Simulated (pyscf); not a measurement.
Optimised with ωB97X-D3(BJ)/def2-SVP in PySCF. Correlated levels are frozen-core, on RHF or UHF. ΔMP2 is the change of the MP2 total energy from the triple- to the quadruple-zeta basis.

PBE/def2-TZVP puts the barrier of TeH₂ (SMILES [TeH2]) + GeH₂ (SMILES [GeH2]) [singlet] → H₃Ge–TeH (SMILES [GeH3][TeH]) (insertion; singlet surface; H–Te broken, Ge–Te, Ge–H formed) at -16.6 kcal/mol and the reaction energy at -53.9 kcal/mol, from the separated reactants. What do r²SCAN/def2-TZVP, ωB97M-D3(BJ)/def2-TZVP, CCSD(T)/def2-TZVPP + ΔMP2(QZVPP) give on the same structures?

r²SCAN: ΔE‡ = -17.0 kcal/mol, ΔE = -58.8 kcal/mol; ωB97M-D3(BJ): ΔE‡ = -4.7 kcal/mol, ΔE = -51.6 kcal/mol; CCSD(T): ΔE‡ = -10.3 kcal/mol, ΔE = -55.9 kcal/mol. PBE's barrier lies among them. Its reaction energy lies among theirs. On the reactant side the descent ends in an adduct with a Ge–Te, Ge–H contact, 11.3 kcal/mol under the separated species and 0.9 kcal/mol under the saddle at ωB97X-D3(BJ)/def2-TZVP. At ωB97M-D3(BJ)/def2-TZVP, CCSD(T) the saddle lies under the separated reactants, which points to a path from their complex (located at ωB97X-D3(BJ) alone). At PBE, r²SCAN this geometry lies under the separated reactants too. All four levels are single points on the ωB97X-D3(BJ) saddle; their own saddles were not sought. What is counted as formed (Ge–Te, Ge–H) is already present as a longer contact in the reactant adduct; forming that adduct is a step of its own. One saddle was located; it need not be the lowest between these sides. The CCSD(T) − MP2 part came from the unnamed code, without density fitting, on the same reference. The frozen core leaves the outer d or s,p core shells of the metals and heavy elements correlated in the MP2 and CC values, and def2-TZVPP describes them poorly, which can shift differences by a few kcal/mol. Elements up to Kr have no core potential and no relativistic terms here. Elements past Kr carry the def2 core potentials, without spin-orbit coupling.
